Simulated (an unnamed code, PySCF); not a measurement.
Gas-phase reaction (SMILES): CO[Si](Br)(Br)OC + 6 [H][H] (H2) → 2 Br (HBr) + 2 C (CH4) + 2 O (H2O) + [SiH4] (SiH4); energy of full hydrogenation.

Geometries: B3LYP-D3(BJ)/def2-TZVP minima from the unnamed code, one conformer each, not searched for the lowest. Valence correlation only, unless marked. No spin-orbit coupling. Frozen are the shells of the preceding noble gas and the d and f shells that filled before the atom's block. Non-relativistic. Basis-set limits of correlation are two-point, X^-3; Hartree-Fock from the larger set. Thermal terms are rigid-rotor harmonic-oscillator values from B3LYP-D3(BJ) frequencies (unnamed code or PySCF) at 298.15 K and 1 atm. 1 Eh = 627.5095 kcal/mol.

| species | E, CCSD(T)/CBS(def2-TZVPP,def2-QZVPP) (unnamed code) (Eh) | E, PBE/def2-TZVPD (unnamed code) (Eh) | H - E (Eh) |
|---|---|---|---|
| CO[Si](Br)(Br)OC | -5664.67696 | -5667.17013 | 0.10004 |
| [H][H] (H2) | -1.17455 | -1.16589 | 0.01336 |
| Br (HBr) | -2573.28279 | -2574.36895 | 0.00927 |
| C (CH4) | -40.45842 | -40.46301 | 0.04840 |
| O (H2O) | -76.37599 | -76.38111 | 0.02495 |
| [SiH4] (SiH4) | -291.45853 | -291.72111 | 0.03520 |

Q: Work out ΔE and ΔH at 298.15 K at the first level, then ΔH at the second.

A: 
1. ΔE = [2×(-2573.28279) + 2×(-40.45842) + 2×(-76.37599) + (-291.45853)] - [(-5664.67696) + 6×(-1.17455)] = 0.03133 Eh = 19.7 kcal/mol at CCSD(T)/CBS(def2-TZVPP,def2-QZVPP).
2. The terms H - E add up to 0.02024 Eh, so ΔH = (0.03133 + (0.02024))×627.5095 = 32.4 kcal/mol.
3. At PBE/def2-TZVPD the same steps give ΔE = 11.4 and ΔH = 24.1 kcal/mol, a shift of -8.3 from the first level.
4. These values are not checked against measurement here, since the tables used lack a sound gas-phase enthalpy of formation for at least one species.
